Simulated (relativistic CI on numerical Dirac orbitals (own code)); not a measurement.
Forbidden transitions in Ac29+

Computed by Dirac-Coulomb-Breit CI, KLI orbitals optimised for each configuration, model QED (radiative potential, 1s self-energy scaled to tabulated hydrogen-like ionisation energies), unscaled Slater integrals (own radial code, finite nucleus).

CI space (outside the closed core [Kr]): 4d¹⁰4f¹⁴, 4d¹⁰4f¹³5s, 4d¹⁰4f¹²5s², 4d¹⁰4f¹³5p, 4d¹⁰4f¹²5s5p, 4d¹⁰4f¹²5p², 4d¹⁰4f¹³5d, 4d¹⁰4f¹²5s5d, 4d⁹4f¹³5s², 4d¹⁰4f¹²5p5d, 4d⁹4f¹⁴5s, 4d¹⁰4f¹³5f, 4d⁹4f¹³5s5p, 4d¹⁰4f¹³6s, 4d¹⁰4f¹²5d², 4d⁹4f¹⁴5p. Levels of other configurations are missing.

| λ vac (nm) | Lower | Upper | Type | A (s⁻¹) | log gf |
| --- | --- | --- | --- | --- | --- |
| 4.7332 | 4d¹⁰4f¹³5s ³F°2 [4] | 4d¹⁰4f¹²5s5p ³P°0 [183] | E2 | 1.34e+07 | -5.35 |
| 5.0910 | 4d¹⁰4f¹³5s ³F°2 [4] | 4d¹⁰4f¹²5s5p ³P°0 [116] | E2 | 5.05e+05 | -6.71 |
| 5.9065 | 4d¹⁰4f¹³5s ³F°2 [4] | 4d¹⁰4f¹²5s5p ³P°0 [78] | E2 | 5.11e+06 | -5.57 |
| 15.350 | 4d¹⁰4f¹³5p ³G4 [7] | 4d¹⁰4f¹²5s² ¹I6 [26] | E2 | 2.72e+02 | -7.90 |
| 20.799 | 4d¹⁰4f¹²5s5p ⁵G°6 [31] | 4d¹⁰4f¹²5s5p ⁵I°8 [97] | E2 | 9.66e+04 | -4.97 |
| 20.861 | 4d¹⁰4f¹²5s5p ³K°6 [57] | 4d¹⁰4f¹²5s5p ³K°8 [140] | E2 | 5.61e+04 | -5.21 |
| 20.890 | 4d¹⁰4f¹²5s5p ³D°1 [43] | 4d¹⁰4f¹²5s5p ³P°0 [116] | M1 | 9.65e+05 | -5.20 |
| 22.350 | 4d¹⁰4f¹²5s5p ³H°6 [64] | 4d¹⁰4f¹²5s5p ³K°8 [140] | E2 | 5.22e+04 | -5.18 |
| 22.592 | 4d¹⁰4f¹²5s5p ³I°7 [33] | 4d¹⁰4f¹²5s5p ⁵I°8 [97] | E2 | 2.97e+04 | -5.41 |
| 22.592 | 4d¹⁰4f¹²5s5p ³I°7 [33] | 4d¹⁰4f¹²5s5p ⁵I°8 [97] | M1 | 9.04e+05 | -3.93 |
| 22.604 | 4d¹⁰4f¹²5s5p ³K°7 [65] | 4d¹⁰4f¹²5s5p ³K°8 [140] | E2 | 2.70e+04 | -5.45 |
| 22.604 | 4d¹⁰4f¹²5s5p ³K°7 [65] | 4d¹⁰4f¹²5s5p ³K°8 [140] | M1 | 9.13e+05 | -3.92 |
| 22.627 | 4d¹⁰4f¹²5s5p ³I°6 [34] | 4d¹⁰4f¹²5s5p ⁵I°8 [97] | E2 | 2.17e+04 | -5.55 |
| 72.514 | 4d¹⁰4f¹²5s² ³H6 [14] | 4d¹⁰4f¹²5s² ¹I6 [26] | M1 | 2.91e+03 | -5.53 |
| 72.666 | 4d¹⁰4f¹²5s² ³P1 [28] | 4d¹⁰4f¹²5s² ¹S0 [30] | M1 | 3.59e+04 | -5.55 |
| 101.38 | 4d¹⁰4f¹²5s² ¹D2 [19] | 4d¹⁰4f¹²5s² ³P1 [28] | M1 | 3.89e+03 | -5.75 |
| 122.99 | 4d¹⁰4f¹²5s² ³H5 [21] | 4d¹⁰4f¹²5s² ³H4 [27] | M1 | 1.10e+04 | -4.65 |
| 125.68 | 4d¹⁰4f¹³5s ³F°4 [2] | 4d¹⁰4f¹³5s ¹F°3 [5] | M1 | 6.32e+03 | -4.98 |
| 143.41 | 4d¹⁰4f¹²5s² ³H6 [14] | 4d¹⁰4f¹²5s² ³H5 [21] | M1 | 8.64e+03 | -4.53 |
| 149.39 | 4d¹⁰4f¹³5s ³F°3 [3] | 4d¹⁰4f¹³5s ³F°2 [4] | M1 | 5.53e+03 | -5.03 |

Terms are leading LS components. Brackets give the number of a level in order of energy, since labels repeat. The list gives strong lines, with weight on those to low levels, among the lowest 200 of 1948 levels, so that lines to higher ones, which can be the strongest, are missing. Levels whose partners in the same complex of configurations lie outside the list can be far off, and so can their lines. Rates are taken at the computed energies, electric ones in the length gauge.

At this charge energies of transitions that change n are usually good to better than 1 %, and those within a shell (Δn = 0) to a few per cent.

Problem. From the table, what is the radiative lifetime of 4d¹⁰4f¹²5s5p ⁵I°8?

Solution. The listed rates from this level add up to about 1.05e+06 s⁻¹, 100 % of its decay; with all channels τ = 9.49e-07 s.

LS names give the leading component of a level, which can be under half, so a name can repeat, a term be missing and a line seem to break the LS rules.

Timing: the calculation behind this took 1.7 s on one thread (processor not recorded).
